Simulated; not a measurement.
A first, cheap relaxation of C2H6N2Si, SMILES `C/N=C1\N[SiH2]1`.

```yaml
crystal:
  periodic: [false, false, false]
  atoms:
    - {symbol: C, position_ang: [-1.806000, -0.466500, 0.629700]}
    - {symbol: N, position_ang: [-0.751900, -0.994400, -0.144900]}
    - {symbol: C, position_ang: [0.194500, -0.223600, -0.329200]}
    - {symbol: N, position_ang: [0.856300, 0.974500, -0.083600]}
    - {symbol: Si, position_ang: [1.826500, -0.082100, -1.031600]}
    - {symbol: H, position_ang: [-2.005600, -0.987400, 1.531200]}
    - {symbol: H, position_ang: [-1.678600, 0.628200, 0.907200]}
    - {symbol: H, position_ang: [-2.733400, -0.462500, 0.017500]}
    - {symbol: H, position_ang: [1.095700, 1.077100, 0.922200]}
    - {symbol: H, position_ang: [3.036400, -0.185000, -0.136100]}
    - {symbol: H, position_ang: [2.031400, 0.664700, -2.261900]}
basis:
  gaussian: {orbitals: def2-SVP}
hamiltonian: {xc: pbe, dispersion: d4}
relax: {f_tol: 0.03, max_steps: 200}
```

```sh
$ dft run in.yaml --threads 4 --pin off --events-out ev --progress --plain --max-ram 10444MiB
```

It prints (some lines left out):

```
Functional definition: PBE
  name "PBE"
  cite "Perdew, Burke & Ernzerhof, Phys. Rev. Lett. 77, 3865 (1996) doi:10.1103/PhysRevLett.77.3865"
  parent pbe
  parameter kappa = 0.804
  parameter beta = 0.06672455060314922
  exchange = pbe_x(kappa = kappa, mu = beta*pi^2/3)
  correlation = pbe_c(beta = beta)
mean field -13009.91208649 eV, -478.1054507432 hartree, gradient 3.3e-5 eV, S^2 0.000000; 0 other end points of the search recorded, 0 dependent functions left out
the calculation of the forces begins
relax step   1: F+E_penalty+E_count = -13010.14148115 eV  Δ(F+E_penalty+E_count) = +0.000e0 eV  max|allowed force component| = 3.155e0 eV/Å  Δτ_max = 0.0000 Å  (30 SCF iters, accepted)
these checks for a lower state are left out or cut short: starts, cluster_reference, orbital_swaps, neighbouring_geometries, increment
mean field -13010.62106839 eV, -478.1315053477 hartree, gradient 1.8e-5 eV, S^2 0.000000; 0 other end points of the search recorded, 0 dependent functions left out
the calculation of the forces begins
relax step   2: F+E_penalty+E_count = -13010.84666103 eV  Δ(F+E_penalty+E_count) = -7.052e-1 eV  max|allowed force component| = 1.471e0 eV/Å  Δτ_max = 0.1947 Å  (30 SCF iters, accepted)
these checks for a lower state are left out or cut short: starts, cluster_reference, orbital_swaps, neighbouring_geometries, increment
mean field -13010.82291827 eV, -478.1389231938 hartree, gradient 2.5e-5 eV, S^2 0.000000; 0 other end points of the search recorded, 0 dependent functions left out
the calculation of the forces begins
relax step   3: F+E_penalty+E_count = -13011.04816893 eV  Δ(F+E_penalty+E_count) = -2.015e-1 eV  max|allowed force component| = 8.367e-1 eV/Å  Δτ_max = 0.2000 Å  (30 SCF iters, accepted)
these checks for a lower state are left out or cut short: starts, cluster_reference, orbital_swaps, neighbouring_geometries, increment
mean field -13010.91763587 eV, -478.1424040014 hartree, gradient 2.1e-5 eV, S^2 0.000000; 0 other end points of the search recorded, 0 dependent functions left out
the calculation of the forces begins
relax step   4: F+E_penalty+E_count = -13011.14189274 eV  Δ(F+E_penalty+E_count) = -9.372e-2 eV  max|allowed force component| = 5.128e-1 eV/Å  Δτ_max = 0.1937 Å  (31 SCF iters, accepted)
these checks for a lower state are left out or cut short: starts, cluster_reference, orbital_swaps, neighbouring_geometries, increment
mean field -13010.94222971 eV, -478.1433078086 hartree, gradient 1.3e-5 eV, S^2 0.000000; 0 other end points of the search recorded, 0 dependent functions left out
the calculation of the forces begins
relax step   5: F+E_penalty+E_count = -13011.16589146 eV  Δ(F+E_penalty+E_count) = -2.400e-2 eV  max|allowed force component| = 4.165e-1 eV/Å  Δτ_max = 0.0372 Å  (32 SCF iters, accepted)
these checks for a lower state are left out or cut short: starts, cluster_reference, orbital_swaps, neighbouring_geometries, increment
mean field -13010.96441233 eV, -478.1441230048 hartree, gradient 1.2e-5 eV, S^2 0.000000; 0 other end points of the search recorded, 0 dependent functions left out
the calculation of the forces begins
relax step   6: F+E_penalty+E_count = -13011.18752747 eV  Δ(F+E_penalty+E_count) = -2.164e-2 eV  max|allowed force component| = 3.609e-1 eV/Å  Δτ_max = 0.1679 Å  (38 SCF iters, accepted)
these checks for a lower state are left out or cut short: starts, cluster_reference, orbital_swaps, neighbouring_geometries, increment
mean field -13010.97084997 eV, -478.1443595837 hartree, gradient 1.5e-5 eV, S^2 0.000000; 0 other end points of the search recorded, 0 dependent functions left out
the calculation of the forces begins
relax step   7: F+E_penalty+E_count = -13011.19456445 eV  Δ(F+E_penalty+E_count) = -7.037e-3 eV  max|allowed force component| = 6.802e-1 eV/Å  Δτ_max = 0.1355 Å  (30 SCF iters, accepted)
these checks for a lower state are left out or cut short: starts, cluster_reference, orbital_swaps, neighbouring_geometries, increment
mean field -13010.98687330 eV, -478.1449484299 hartree, gradient 1.2e-5 eV, S^2 0.000000; 0 other end points of the search recorded, 0 dependent functions left out
the calculation of the forces begins
relax step   8: F+E_penalty+E_count = -13011.20992832 eV  Δ(F+E_penalty+E_count) = -1.536e-2 eV  max|allowed force component| = 1.565e-1 eV/Å  Δτ_max = 0.0305 Å  (32 SCF iters, accepted)
these checks for a lower state are left out or cut short: starts, cluster_reference, orbital_swaps, neighbouring_geometries, increment
mean field -13010.98618096 eV, -478.1449229873 hartree, gradient 1.1e-5 eV, S^2 0.000000; 0 other end points of the search recorded, 0 dependent functions left out
the calculation of the forces begins
relax step   9: F+E_penalty+E_count = -13011.20931338 eV  Δ(F+E_penalty+E_count) = +6.149e-4 eV  max|allowed force component| = 2.371e-1 eV/Å  Δτ_max = 0.0776 Å  (31 SCF iters, rejected (line search))
these checks for a lower state are left out or cut short: starts, cluster_reference, orbital_swaps, neighbouring_geometries, increment
mean field -13010.98939234 eV, -478.1450410032 hartree, gradient 1.1e-5 eV, S^2 0.000000; 0 other end points of the search recorded, 0 dependent functions left out
the calculation of the forces begins
relax step  10: F+E_penalty+E_count = -13011.21250004 eV  Δ(F+E_penalty+E_count) = -2.572e-3 eV  max|allowed force component| = 7.751e-2 eV/Å  Δτ_max = 0.0387 Å  (32 SCF iters, accepted)
these checks for a lower state are left out or cut short: starts, cluster_reference, orbital_swaps, neighbouring_geometries, increment
mean field -13010.98984569 eV, -478.1450576635 hartree, gradient 1.2e-5 eV, S^2 0.000000; 0 other end points of the search recorded, 0 dependent functions left out
the calculation of the forces begins
relax step  11: F+E_penalty+E_count = -13011.21280625 eV  Δ(F+E_penalty+E_count) = -3.062e-4 eV  max|allowed force component| = 1.204e-1 eV/Å  Δτ_max = 0.0292 Å  (32 SCF iters, accepted)
these checks for a lower state are left out or cut short: starts, cluster_reference, orbital_swaps, neighbouring_geometries, increment
mean field -13010.99044286 eV, -478.1450796091 hartree, gradient 1.2e-5 eV, S^2 0.000000; 0 other end points of the search recorded, 0 dependent functions left out
the calculation of the forces begins
relax step  12: F+E_penalty+E_count = -13011.21330358 eV  Δ(F+E_penalty+E_count) = -4.973e-4 eV  max|allowed force component| = 2.520e-2 eV/Å  Δτ_max = 0.0193 Å  (32 SCF iters, accepted)
mean field -13010.99044286 eV, -478.1450796091 hartree, gradient 2.9e-5 eV, S^2 0.000000; 1 other end points of the search recorded, 0 dependent functions left out
the calculation of the forces begins
Total energy: -13011.21334127 eV, -478.1532709746 hartree
Atom 0 at    -1.856661    -0.440852     0.656369 Å, force    -0.002012    -0.003129     0.001498 eV/Å
Atom 1 at    -0.812737    -0.950952    -0.212002 Å, force     0.000932     0.002088    -0.000247 eV/Å
Atom 2 at     0.268096    -0.296985    -0.334795 Å, force     0.011686    -0.011377    -0.012743 eV/Å
Atom 3 at     0.884485     0.867925     0.112883 Å, force     0.025203    -0.011157    -0.022870 eV/Å
Atom 4 at     1.983930     0.035959    -0.983280 Å, force    -0.020138     0.008510     0.018178 eV/Å
Atom 5 at    -1.979759    -1.109824     1.537035 Å, force    -0.002877    -0.001580    -0.001207 eV/Å
Atom 6 at    -1.699954     0.596319     1.043334 Å, force     0.001895     0.001803     0.001526 eV/Å
Atom 7 at    -2.830242    -0.453967     0.120679 Å, force    -0.000247     0.001582     0.000988 eV/Å
Atom 8 at     0.609607     1.589671     0.784121 Å, force    -0.002813     0.011452     0.009124 eV/Å
Atom 9 at     3.222115    -0.583445    -0.399630 Å, force    -0.006671     0.003554     0.001195 eV/Å
Atom 10 at     2.276419     0.689149    -2.304213 Å, force    -0.004958    -0.001746     0.004558 eV/Å
Dipole moment:     0.271575     0.433265     0.173653 e Å
```

Hardware: 4 threads of an Arm Neoverse V2 on a shared host. Wall time 13 s, peak host memory 0.14 GiB.
